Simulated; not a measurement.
The numbers below are computed, except where a source is named.
Problem. These are the eigenvalues of the occupied orbitals of an atom or ion with whole-number occupations (eV). Code: a radial shooting solver on a logarithmic mesh with Libxc functionals. Model: Dirac Kohn-Sham, Slater X-alpha with alpha = 0.931, spin-unpolarised, spherical densities, point nucleus.

1s1/2: -129050.4
2s1/2: -24603.93
2p1/2: -23777.70
2p3/2: -18998.90
3s1/2: -6351.319
3p1/2: -5972.502
3p3/2: -4856.201
3d3/2: -4263.894
3d5/2: -4042.507
4s1/2: -1702.744
4p1/2: -1528.876
4p3/2: -1230.083
4d3/2: -955.5599
4d5/2: -901.1886
4f5/2: -538.5482
4f7/2: -523.7270
5s1/2: -424.6804
5p1/2: -354.4281
5p3/2: -279.1562
5d3/2: -176.0828
5d5/2: -164.7039
6s1/2: -99.5449
6p1/2: -77.6932
6p3/2: -63.8088
5f5/2: -52.4673

Which element is it, and in what charge state? The configuration may be excited. Open shells, if any, fill j = l - 1/2 first.

Solution. Z = 96, curium, charge +4: Cm4+ in [Rn] 5f6. The list shows which subshells hold electrons but not how many an open one holds; the 1s level, -4742.5 hartree, gives Z - s = 97.4 by -(Z - s)^2/2, which with screening and relativity narrows Z to a few neighbours, and the depths of the outer levels then fix element, charge and occupations together.

The calculation behind this took 0.28 s of wall time on one thread (processor not recorded).
